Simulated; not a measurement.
Pr XIII, configuration [Kr] 4d10 5s1.

All-electron calculation, Dirac Kohn-Sham, PBEsol, spin-unpolarised, spherical densities, finite nucleus; Fermi nuclear charge, rms radius 4.8919 fm. Program: a radial shooting solver on a logarithmic mesh with Libxc functionals.

Energy parts (eV):
| part | energy |
|---|---|
| total | -250334.40 |
| kinetic | 269291.23 |
| electron-nucleus | -600726.47 |
| Hartree | 86703.09 |
| exchange-correlation | -5602.25 |

Orbitals (lengths in bohr, moments of r in powers of bohr; <r^-3> diverges for s and p1/2):
| orbital | occ. | eigenvalue (eV) | <r^2> | <r^-3> | <1/r> | small-component weight |
|---|---|---|---|---|---|---|
| 1s1/2 | 2 | -41972.14 | 0.0007901 | - | 64.66 | 4.78e-02 |
| 2s1/2 | 2 | -6930.556 | 0.01248 | - | 15.27 | 1.04e-02 |
| 2p1/2 | 2 | -6563.041 | 0.009135 | - | 15.26 | 1.04e-02 |
| 2p3/2 | 4 | -6081.133 | 0.01039 | 7506 | 13.77 | 9.80e-03 |
| 3s1/2 | 2 | -1664.783 | 0.08466 | - | 5.525 | 3.21e-03 |
| 3p1/2 | 2 | -1508.351 | 0.07958 | - | 5.440 | 3.15e-03 |
| 3p3/2 | 4 | -1412.803 | 0.08699 | 1530 | 5.068 | 2.97e-03 |
| 3d3/2 | 4 | -1139.400 | 0.07085 | 252.0 | 4.935 | 2.85e-03 |
| 3d5/2 | 6 | -1118.809 | 0.07295 | 228.3 | 4.841 | 2.80e-03 |
| 4s1/2 | 2 | -495.6049 | 0.4241 | - | 2.329 | 1.03e-03 |
| 4p1/2 | 2 | -436.3761 | 0.4471 | - | 2.233 | 9.65e-04 |
| 4p3/2 | 4 | -414.7794 | 0.4834 | 347.9 | 2.113 | 9.09e-04 |
| 4d3/2 | 4 | -316.5827 | 0.5450 | 49.57 | 1.923 | 7.78e-04 |
| 4d5/2 | 6 | -312.6000 | 0.5576 | 44.62 | 1.894 | 7.63e-04 |
| 4f5/2 | 0 | -197.5691 | 0.7071 | 7.344 | 1.556 | 5.28e-04 |
| 4f7/2 | 0 | -196.9594 | 0.7131 | 7.193 | 1.548 | 5.24e-04 |
| 5s1/2 | 1 | -209.2082 | 1.751 | - | 1.092 | 3.47e-04 |
| 5p1/2 | 0 | -187.9640 | 1.945 | - | 1.031 | 3.19e-04 |
| 5p3/2 | 0 | -182.2531 | 2.064 | 93.14 | 0.9932 | 3.06e-04 |
| 5d3/2 | 0 | -148.1478 | 2.569 | 12.99 | 0.8858 | 2.57e-04 |
| 5d5/2 | 0 | -147.1003 | 2.608 | 11.78 | 0.8778 | 2.55e-04 |
| 6s1/2 | 0 | -117.1908 | 5.142 | - | 0.6397 | 1.73e-04 |

The highest occupied level is 5s1/2 at -209.21 eV. The electron density at the nucleus is 4.163e+05 e/bohr^3.

Run time: the run behind this took 0.14 s (wall time) on one thread (processor not recorded).
